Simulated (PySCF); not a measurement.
## Successive ionisation energies of plutonium

Calculated with PySCF 2.14, two-component X2C-1e (Gaussian nucleus, no Breit or QED terms), each ion in its own even-tempered basis; GMP2 freezes the deep shells of the larger ions and drops the highest virtual spinors; eV.

```csv
ion,configuration,GHF (spin-free),GHF (screened spin-orbit),GMP2 (screened spin-orbit),NIST,kind
Pu⁸⁴⁺,[Ne],27647.3,26518.2,26519.9,26480 ± 200,theoretical
Pu⁸⁵⁺,[He] 2s2 2p5,28088.1,26954.6,26956.4,26920 ± 220,theoretical
Pu⁸⁶⁺,[He] 2s2 2p4,28532.0,27430.6,27431.3,27400 ± 240,theoretical
Pu⁸⁷⁺,[He] 2s2 2p3,29120.2,27874.1,27874.8,27840 ± 250,theoretical
Pu⁸⁸⁺,[He] 2s2 2p2,29571.9,32853.3,32855.4,32800 ± 300,theoretical
Pu⁸⁹⁺,[He] 2s2 2p1,30027.1,33430.5,33427.4,33400 ± 300,theoretical
Pu⁹⁰⁺,[He] 2s2,34213.1,34213.1,34220.0,34100 ± 300,theoretical
Pu⁹¹⁺,[He] 2s1,34688.6,34688.6,34688.9,34625.8 ± 0.7,theoretical
Pu⁹²⁺,1s2,136743.3,136743.3,136746.0,136305.1 ± 2.4,theoretical
Pu⁹³⁺,1s1,138934.3,138934.3,138934.3,138640.2 ± 2.5,theoretical
```

Task: Where is the largest relative jump?

Result: From Pu⁹¹⁺ to Pu⁹²⁺: 34688.9 to 136746.0 eV, where the electron removed from 1s2 comes from a deeper shell or subshell.
